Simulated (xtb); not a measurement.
In(Cl)(OH)(OMe) (CH₄ClInO₂), SMILES C[O][In]([OH])[Cl]. All values are semi-empirical tight-binding results from xtb (GFN2-xTB unless named), good for trends rather than for accurate numbers. Geometry optimised at GFN2-xTB. One conformer was computed; it need not be the lowest.

Optimised geometry:

```xyz
9

In    -0.0392     0.0488     0.0847
Cl     0.7159     2.2167     0.0774
O     -1.1716    -0.5657     1.5621
H     -1.3549     0.1339     2.1884
O      0.4014    -1.3802    -1.2396
C     -0.2515    -2.6243    -1.1410
H     -1.2310    -2.5975    -1.6300
H      0.3894    -3.3464    -1.6562
H     -0.3809    -2.9506    -0.1035
```

For metal compounds this method's bond lengths and energies can be far off.

Estimate the properties. (An estimate is asked for; the answer gives what the named calculation found.)


```yaml
orbital_gap: 2.55 eV
zero_point_energy: 32.4 kcal/mol
G − E(el) at 298.15 K (modified RRHO): 10.0 kcal/mol
```

Computed atomic charges and the Wiberg bond orders between heavy atoms:
charges (e) In1 0.35, Cl2 -0.09, O3 -0.49, H4 0.32, O5 -0.33, C6 0.04, H7 0.06, H8 0.07, H9 0.08. Bond orders In1–Cl2 1.03, In1–O3 0.98, In1–O5 0.92, O5–C6 1.00.
